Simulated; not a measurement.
## Molecular dynamics of Cl2FGeH

The input (input.yaml):

```yaml
crystal:
  periodic: [false, false, false]
  atoms:
    - { symbol: Ge, position_ang: [0.033081, -0.043234, 0.015252] }
    - { symbol: Cl, position_ang: [-0.021069, -0.002609, 2.174736] }
    - { symbol: H, position_ang: [1.47786, -0.000608, -0.521421] }
    - { symbol: F, position_ang: [-0.823651, 1.376494, -0.551135] }
    - { symbol: Cl, position_ang: [-1.041522, -1.770642, -0.712333] }
basis:
  gaussian: { orbitals: def2-SVP }
hamiltonian:
  xc: revpbe
md:
  timestep: 4.0
  n_steps: 40
  ensemble: nve_milne
  temperature: 1500.0
  initial_velocities: maxwell_boltzmann
  seed: 915051
```

Run as:

```bash
$ dft run input.yaml --threads 2 --pin off --max-ram 3072MiB --backend cpu --events-out ev --progress --plain --runs-dir out
```

It starts from a relaxed structure.

Output, in part (one step line in 2, the closing report, with atoms numbered from 0):

```
md step     0: t =     0.00 fs  T =  1500.0 K  F+E_penalty+E_count = -84272.79594045 eV  E_kin = 0.581670 eV  conserved = -84272.21427046 eV  (24 SCF iters)
md step     2: t =     8.00 fs  T = 36815.7 K  F+E_penalty+E_count = -84269.32405708 eV  E_kin = 14.276376 eV  conserved = -84255.04768099 eV  (36 SCF iters)
md step     4: t =    16.00 fs  T = 42827.0 K  F+E_penalty+E_count = -84267.93748290 eV  E_kin = 16.607463 eV  conserved = -84251.33001993 eV  (27 SCF iters)
md step     6: t =    24.00 fs  T = 10226.2 K  F+E_penalty+E_count = -84268.03891287 eV  E_kin = 3.965531 eV  conserved = -84264.07338225 eV  (29 SCF iters)
md step     8: t =    32.00 fs  T = 15868.9 K  F+E_penalty+E_count = -84267.86764867 eV  E_kin = 6.153651 eV  conserved = -84261.71399752 eV  (28 SCF iters)
md step    10: t =    40.00 fs  T = 42706.0 K  F+E_penalty+E_count = -84267.82843892 eV  E_kin = 16.560524 eV  conserved = -84251.26791532 eV  (29 SCF iters)
md step    12: t =    48.00 fs  T = 10010.6 K  F+E_penalty+E_count = -84267.97145840 eV  E_kin = 3.881921 eV  conserved = -84264.08953756 eV  (29 SCF iters)
md step    14: t =    56.00 fs  T = 16175.0 K  F+E_penalty+E_count = -84267.99079490 eV  E_kin = 6.272354 eV  conserved = -84261.71844112 eV  (33 SCF iters)
md step    16: t =    64.00 fs  T = 42571.8 K  F+E_penalty+E_count = -84267.77117481 eV  E_kin = 16.508478 eV  conserved = -84251.26269703 eV  (80 SCF iters)
md step    18: t =    72.00 fs  T = 10080.2 K  F+E_penalty+E_count = -84267.99092385 eV  E_kin = 3.908902 eV  conserved = -84264.08202187 eV  (29 SCF iters)
md step    20: t =    80.00 fs  T = 16188.5 K  F+E_penalty+E_count = -84267.98490133 eV  E_kin = 6.277568 eV  conserved = -84261.70733372 eV  (29 SCF iters)
md step    22: t =    88.00 fs  T = 42709.9 K  F+E_penalty+E_count = -84267.83198683 eV  E_kin = 16.562054 eV  conserved = -84251.26993297 eV  (29 SCF iters)
md step    24: t =    96.00 fs  T =  9735.5 K  F+E_penalty+E_count = -84267.85732836 eV  E_kin = 3.775250 eV  conserved = -84264.08207790 eV  (28 SCF iters)
md step    26: t =   104.00 fs  T = 16249.3 K  F+E_penalty+E_count = -84268.02576692 eV  E_kin = 6.301170 eV  conserved = -84261.72459665 eV  (33 SCF iters)
md step    28: t =   112.00 fs  T = 42927.4 K  F+E_penalty+E_count = -84267.91813103 eV  E_kin = 16.646378 eV  conserved = -84251.27175313 eV  (33 SCF iters)
md step    30: t =   120.00 fs  T =  9746.1 K  F+E_penalty+E_count = -84267.85267952 eV  E_kin = 3.779328 eV  conserved = -84264.07335171 eV  (28 SCF iters)
md step    32: t =   128.00 fs  T = 16476.3 K  F+E_penalty+E_count = -84268.06596090 eV  E_kin = 6.389198 eV  conserved = -84261.67676273 eV  (29 SCF iters)
md step    34: t =   136.00 fs  T = 42809.9 K  F+E_penalty+E_count = -84267.92306112 eV  E_kin = 16.600832 eV  conserved = -84251.32222922 eV  (29 SCF iters)
md step    36: t =   144.00 fs  T =  9596.3 K  F+E_penalty+E_count = -84267.78609392 eV  E_kin = 3.721266 eV  conserved = -84264.06482753 eV  (29 SCF iters)
md step    38: t =   152.00 fs  T = 15932.1 K  F+E_penalty+E_count = -84267.89790764 eV  E_kin = 6.178138 eV  conserved = -84261.71976961 eV  (29 SCF iters)
md step    40: t =   160.00 fs  T = 43280.9 K  F+E_penalty+E_count = -84268.03569176 eV  E_kin = 16.783458 eV  conserved = -84251.25223410 eV  (51 SCF iters)
Total energy: -84268.03575009 eV, -3096.7931948895 hartree
Atom 0 at    -0.289838    -0.044875     0.142960 Å, force    -0.438253    -0.676455     0.178009 eV/Å
Atom 1 at    -0.303333    -0.027629     2.379391 Å, force     0.083043    -0.023762    -0.274620 eV/Å
Atom 2 at    57.045009     6.759760   -23.953649 Å, force     0.000001    -0.000006     0.000001 eV/Å
Atom 3 at    -1.372373     1.264585    -0.317957 Å, force    -0.036348     0.298465    -0.102752 eV/Å
Atom 4 at    -1.383608    -1.874513    -0.637318 Å, force     0.391557     0.401758     0.199363 eV/Å
Dipole moment:     0.533690     0.013833    -0.148857 e Å
```

The run went to its last step. The conserved energy changed by up to 4200 meV per atom, so the integration failed: the time step of 4 fs is too long for the fastest motions that this run met, and the later frames carry no physical meaning.

Parted: Ge1–H3 1.54 → 62.56 Å. It ends as Cl2FGe + H. Pairs count as bonded within 1.25 times the sum of covalent radii (0.12 Å more for H–H).

Last frame:

```xyz
5
Properties=species:S:1:pos:R:3
Ge -0.290 -0.045 0.143
Cl -0.303 -0.028 2.379
H 57.045 6.760 -23.954
F -1.372 1.265 -0.318
Cl -1.384 -1.875 -0.637
```

The run took 50 s on 2 threads of Arm Neoverse V1 (shared host), peak memory 0.15 GiB.
